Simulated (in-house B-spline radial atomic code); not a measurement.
Orbital energies and mean radii along the 66-electron series, configuration [Kr] 4d10 4f14 5s2 5p4. The effective charge is n√(-2ε), a non-relativistic measure. Computed with an all-electron radial atomic-structure program (B-spline basis): Dirac-Hartree-Fock, average of the configuration, finite nuclei.

For ions that NIST doesn't list, the configuration is carried over from the isoelectronic series.

```tsv
ion	Z	energy of 4p3/2 (Eh)	mean radius of 4p3/2 (bohr)	energy of 4f5/2 (Eh)	mean radius of 4f5/2 (bohr)	energy of 5p1/2 (Eh)	mean radius of 5p1/2 (bohr)	energy of 5s1/2 (Eh)	mean radius of 5s1/2 (bohr)	effective charge of 4p3/2
Hs42+	108	-119.75	0.27722	-85.427	0.25657	-69.02	0.46163	-73.012	0.45778	61.903
Mt43+	109	-123.9	0.27355	-88.887	0.25268	-71.938	0.45298	-76.018	0.44957	62.966
Ds44+	110	-128.12	0.26997	-92.409	0.24891	-74.931	0.44455	-79.099	0.44156	64.03
Rg45+	111	-132.41	0.26647	-95.994	0.24525	-78	0.43634	-82.257	0.43374	65.094
Cn46+	112	-136.78	0.26305	-99.643	0.24169	-81.148	0.42832	-85.492	0.42611	66.158
Fl48+	114	-145.72	0.25645	-107.13	0.23489	-87.686	0.41286	-92.199	0.41139	68.288
Mc49+	115	-150.31	0.25326	-110.97	0.23164	-91.081	0.40539	-95.677	0.40428	69.353
Lv50+	116	-154.96	0.25013	-114.87	0.22847	-94.564	0.39808	-99.239	0.39733	70.419
Ts51+	117	-159.69	0.24708	-118.83	0.22539	-98.138	0.39093	-102.89	0.39053	71.485
Og52+	118	-164.49	0.2441	-122.86	0.2224	-101.8	0.38392	-106.63	0.38386	72.551
```

(1) How does the screening of 4p3/2 change?

## Answers

(1) Z less the effective charge goes from 46.10 at Z = 108 to 45.45 at Z = 118.

Run times: 10 timed runs behind this took 0.66 to 1.7 s of wall time each (median 1.1 s), on one thread (processor not recorded).
